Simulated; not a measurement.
Someone meant to run MP2/STO-3G on aniline (C$_{6}$H$_{7}$N), singlet, at a GFN2-xTB geometry.

The input:
Input:
```yaml
crystal:
  periodic: [false, false, false]
  atoms:
    - {symbol: N, position_ang: [2.26898850, -0.34589154, 0.26581677]}
    - {symbol: C, position_ang: [0.91756321, -0.12718200, 0.07978234]}
    - {symbol: C, position_ang: [0.32384857, 1.05784892, 0.51488921]}
    - {symbol: C, position_ang: [-1.03918263, 1.24264988, 0.39414758]}
    - {symbol: C, position_ang: [-1.83576132, 0.25579586, -0.16255361]}
    - {symbol: C, position_ang: [-1.25309513, -0.92291663, -0.59783701]}
    - {symbol: C, position_ang: [0.10910245, -1.11615687, -0.48096117]}
    - {symbol: H, position_ang: [2.68780582, -1.05943881, -0.30846466]}
    - {symbol: H, position_ang: [2.83930297, 0.47425910, 0.39407885]}
    - {symbol: H, position_ang: [0.94292242, 1.83040004, 0.94949780]}
    - {symbol: H, position_ang: [-1.48309267, 2.16698132, 0.73495964]}
    - {symbol: H, position_ang: [-2.90066566, 0.40457570, -0.25771264]}
    - {symbol: H, position_ang: [-1.86492136, -1.69850304, -1.03570909]}
    - {symbol: H, position_ang: [0.56087799, -2.03726852, -0.82217146]}
basis:
  gaussian:
    orbitals: STO-3G
magnetization: {spin_polarized: false}
correlation: {method: "DLPNO-CCSD(T)"}
```

The log (banner, timings and long lists left out):

```
Error: YAML parse error: error: line 22 column 23: unknown variant `DLPNO-CCSD(T)`, expected one of mp2, rpa, ccsd, ccsd_t, bccd, bccd_t, ccsdt, ccsdt_q, ccsdt_q_b, ccsdtq, fci, sc_nevpt2, fic_nevpt4_sd, fic_mrcisd_q, fic_mrcisd_q_relaxed
  --> <input>:22:23
   |
20 |     orbitals: STO-3G
21 | magnetization: {spin_polarized: false}
22 | correlation: {method: "DLPNO-CCSD(T)"}
   |                       ^ unknown variant `DLPNO-CCSD(T)`, expected one of mp2, rpa, ccsd, ccsd_t, bccd, bccd_t, ccsdt, ccsdt_q, ccsdt_q_b, ccsdtq, fci, sc_nevpt2, fic_nevpt4_sd, fic_mrcisd_q, fic_mrcisd_q_relaxed
```

Q: Why isn't this the intended calculation, and what should change?

A: The input asks for DLPNO-CCSD(T), another program's keyword for a local coupled-cluster method: it is not MP2, and it is not among the methods the program accepts. The program stops before any SCF cycle: `Error: YAML parse error: error: line 22 column 23: unknown variant 'DLPNO-CCSD(T)', expected one of mp2, rpa, ccsd, ccsd_t, bccd, bccd_t, ccsdt, ccsdt_q, ccsdt_q_b, ccsdtq, fci, sc_nevpt2, fic_nevpt4_sd, fic_mrcisd_q, fic_mrcisd_q_relaxed`. Mend: mp2.
```diff
 magnetization: {spin_polarized: false}
-correlation: {method: "DLPNO-CCSD(T)"}
+correlation: {method: mp2}
```
The mended run (frozen-core MP2 on a restricted Hartree–Fock reference) converges to -282.59426 Eh.
